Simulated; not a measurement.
Consider the redistribution: `FB[Si](Cl)(Cl)Cl` + `F[CH2][GeH3]` → `FB[CH2][GeH3]` + `F[Si](Cl)(Cl)Cl`.

Program: an electronic-structure code. Geometries: PBE0-D4/def2-TZVP. ΔE: electronic, gas phase. CCSD(T)/CBS adds triple-zeta CCSD(T) − MP2 to the extrapolated MP2 energy (def2 sets, frozen cores). Functionals use def2-TZVPP. B3LYP here is the variant with VWN-RPA as its local correlation; programs differ in this. For Ge outer-core shells are correlated without core-valence functions, which leaves a few kJ/mol of doubt a bond. Scalar relativity is left out up to krypton. One conformer a species, not always the lowest.

`FB[Si](Cl)(Cl)Cl`:

```xyz
7

F     1.624    0.380   -1.502
B     0.536    0.763   -0.874
Si   -0.316   -0.451    0.514
Cl    0.672   -2.216    0.754
Cl   -2.238   -0.844   -0.054
Cl   -0.350    0.533    2.304
H     0.072    1.835   -1.143
```

`F[CH2][GeH3]`:

```xyz
8

F     1.877   -0.056    0.581
C     0.551   -0.426    0.746
Ge   -0.565    0.373   -0.674
H     0.221   -0.089    1.732
H     0.492   -1.518    0.715
H    -0.083   -0.118   -2.047
H    -2.022   -0.068   -0.448
H    -0.471    1.903   -0.605
```

`FB[CH2][GeH3]`:

Z-matrix (Å, degrees):
```
C
B 1 1.539
Ge 1 1.979 2 108.7
H 1 1.092 2 112.6 3 115.9
H 1 1.092 2 113.6 3 -117.9
F 2 1.330 1 119.9 3 92.8
H 2 1.201 1 123.7 3 -84.4
H 3 1.536 1 110.0 2 -61.7
H 3 1.537 1 110.2 2 58.8
H 3 1.537 1 108.5 2 178.4
```

`F[Si](Cl)(Cl)Cl`:

```xyz
5

F     0.182    0.182   -1.620
Si    0.007    0.007   -0.065
Cl    1.774   -0.571    0.711
Cl   -1.402   -1.394    0.262
Cl   -0.561    1.777    0.712
```

```csv
level,ΔE (kJ/mol)
BLYP-D4,-276.3
B3LYP-D4,-287.7
r2SCANh-D4,-303.1
r2SCAN0-D4,-306.7
ωB97X-V,-290.8
r2SCAN,-300.6
CCSD/def2-TZVPP,-304.1
CCSD(T)/def2-TZVPP,-302.9
```

Problem. What does CCSD(T)/CBS give? (An estimate is asked.)

Solution. Computed: -305.6 kJ/mol. The listed levels differ from it by 29.3, 17.9, 2.5, -1.1, 14.8, 5.0, 1.5, 2.7 kJ/mol.

Largest T1 diagnostic among the species: 0.012.

From BLYP to BHLYP (50 % exact exchange), in def2-TZVPP and without D4, ΔE moves by −26.2 kJ/mol. At CCSD(T), def2-SVP lies +21.6 kJ/mol from the extrapolated value and def2-TZVPP +2.7 kJ/mol. Leaving LDA and LC-ωPBE aside and taking each functional with its dispersion term where it has one, the values, not all of them listed here, spread over 33.7 kJ/mol, from r2SCAN0-D4 to revPBE-D4. LDA lies −14.1 kJ/mol from PBE without D4.

CCSD(T)/CBS has its own doubt, a few kJ/mol and more with outer-core shells, so smaller differences from it don't rank the levels.

Wall-clock times of runs on species here (5 to 10 atoms): revPBE-D4/def2-TZVPP single point (4 runs), 1.2 to 2.6 s each; LC-wPBE/def2-TZVPP single point (3 runs), 1.9 to 3.4 s each; CCSD(T)/def2-SVP single point (4 runs), 1.8 to 7.5 s each; B3LYP-D4/def2-TZVPP single point (4 runs), 3.3 to 6 s each; PBE0-D4/def2-TZVP relaxation (4 runs), 16 to 51 s each; PBE0-D4/def2-TZVP vibrational analysis (4 runs), 55 s to 2.6 min each. They ran on 2 to 4 threads of various AMD EPYC, Arm Neoverse and Intel Xeon processors (where recorded). Some hosts were shared, so the times are rough. The program was a development build.
